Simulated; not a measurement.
Program: an electronic-structure code.

Basis-set series for C$_{2}$H$_{6}$OSi$_{2}$ (`O=C1C[SiH]1[SiH3]`). Total charge 0; spin multiplicity 1. The geometry is a stationary point of PBE0-D4/def2-TZVP.

```xyz
11

O    -0.666    1.170    2.613
C    -0.116    0.710    1.664
C     0.898   -0.348    1.372
Si    0.396    0.682   -0.157
Si   -0.857   -0.397   -1.792
H     0.508   -1.366    1.411
H     1.862   -0.251    1.870
H     1.376    1.710   -0.592
H    -1.724   -1.390   -1.105
H    -1.700    0.583   -2.522
H     0.023   -1.104   -2.761
```

```json
{"functional": "PBE0-D4", "basis": "def2-TZVPP", "functions": "261", "energy (Eh)": "-733.62475", "HOMO (eV)": "-6.35", "LUMO (eV)": "-1.64"}
{"functional": "PBE0-D4", "basis": "def2-QZVPP", "functions": "491", "energy (Eh)": "-733.65241", "HOMO (eV)": "-6.38", "LUMO (eV)": "-1.68"}
{"functional": "ωB97M-V", "basis": "def2-TZVPP", "functions": "261", "energy (Eh)": "-733.92854", "HOMO (eV)": "-8.46", "LUMO (eV)": "0.58"}
{"functional": "ωB97M-V", "basis": "def2-QZVPP", "functions": "491", "energy (Eh)": "-733.95452", "HOMO (eV)": "-8.49", "LUMO (eV)": "0.50"}
```

**Question.** Give the rows for def2-SVP. (An estimate is asked.)

**Answer.** The calculation gave: 
| functional | basis | functions | energy (Eh) | HOMO (eV) | LUMO (eV) |
| --- | --- | --- | --- | --- | --- |
| PBE0-D4 | def2-SVP | 108 | -733.24601 | -6.30 | -1.51 |
| ωB97M-V | def2-SVP | 108 | -733.54232 | -8.38 | 0.76 |

Positive LUMOs are unbound and depend on the basis.

Wall times of runs on this molecule (11 atoms): PBE0-D4/def2-SVP single point, 1.1 s; wB97M-V/def2-SVP single point, 4.4 s; PBE0-D4/def2-QZVPP single point, 9.5 s; wB97M-V/def2-TZVPP single point, 11 s; wB97M-V/def2-QZVPP single point, 23 s; PBE0-D4/def2-TZVP vibrational analysis, 2.8 min. They ran on 4 threads of Arm Neoverse V2 (where recorded). Some hosts were shared, so the times are rough. The program was a development build.
